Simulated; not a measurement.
Reactions of ClH₃OSiZn, SMILES `[SiH3][O][Zn][Cl]`.

Computed with an electronic-structure code on PBE0-D4/def2-TZVP structures; ΔE is electronic, products minus reactants. CBS: MP2 limit from def2 TZ/QZ plus the TZ coupled-cluster correction, frozen cores. This one scheme is used for every species. Double bonds are as drawn, so ΔE can hold a change between cis and trans. Functionals use def2-TZVPP. def2 core potentials past Kr. For Br, In outer-core shells are correlated without core-valence functions, which leaves a few kJ/mol of doubt a bond. Scalar relativity is left out up to krypton. One conformer a species, not always the lowest.

```
                                                                       reaction  PBE-D4 (kJ/mol)  MP2/CBS(def2) (kJ/mol)  ωB97X-V (kJ/mol)
      `[SiH3][O][Zn][Cl]` + `C/C(O)=C/Cl` → `O/C([SiH3])=C\Cl` + `C[O][Zn][Cl]`              174                     206               193
              `[SiH3][O][Zn][Cl]` + `NB(O)Cl` → `[Cl][Zn][Cl]` + `NB(O)O[SiH3]`              -90                     -93               -98
      `[SiH3][O][Zn][Cl]` + `CO[SiH](O)S` → `C[O][Zn][O][SiH3]` + `O[SiH](S)Cl`               94                     107               110
        `[SiH3][O][Zn][Cl]` + `[Br][InH2]` → `[Cl][Zn][Br]` + `[SiH3][O][InH2]`               -2                      -4                -1
                `[SiH3][O][Zn][Cl]` + `O[Si]F` → `[F][Zn][Cl]` + `O[Si]O[SiH3]`               14                      19                18
                  `[SiH3][O][Zn][Cl]` + `C#CSC` → `C[S][Zn][Cl]` + `C#CO[SiH3]`               26                      49                33
`[SiH3][O][Zn][Cl]` + `CC[Si]O[SiH3]` → `C[CH2][Zn][Cl]` + `[SiH3]O[Si]O[SiH3]`             -114                    -108              -106
                    `[SiH3][O][Zn][Cl]` + `CCBO` → `OB[SiH3]` + `CC[O][Zn][Cl]`              191                     235               212
    `[SiH3][O][Zn][Cl]` + `C[O][Zn][OH]` → `C[O][Zn][Cl]` + `[OH][Zn][O][SiH3]`               -1                      -1                -1
  `[SiH3][O][Zn][Cl]` + `COB(F)O[SiH3]` → `[SiH3][O][Zn][O][SiH3]` + `COB(F)Cl`              111                     115               120
```

Give the CCSD(T)/CBS values in the same order. (An estimate is asked.)

The program gave: 199, -99, 112, -5, 18, 42, -103, 221, -1, 122 kJ/mol.

Largest T1 diagnostic: 0.017, for `C[O][Zn][OH]`.

Wall times of runs on species here (3 to 13 atoms): PBE-D4/def2-TZVPP single point (30 runs), 0.8 to 7.5 s each on 2 to 4 threads, plus one NVIDIA H100 GPU for 2 of the runs; wB97X-V/def2-TZVPP single point (30 runs), 2.3 to 15 s each on 2 to 4 threads, plus one NVIDIA H100 GPU for 2 of the runs; PBE0-D4/def2-TZVP relaxation (30 runs), 3.9 s to 2.1 min each on 2 to 4 threads, plus one NVIDIA H100 GPU for 2 of the runs; PBE0-D4/def2-TZVP vibrational analysis (28 runs), 5.5 s to 4 min each on 2 to 4 threads, plus one NVIDIA H100 GPU for 2 of the runs. They ran on various AMD EPYC, Arm Neoverse and Intel Xeon processors (where recorded). Some hosts and some GPUs were shared with other jobs. The program was a development build.
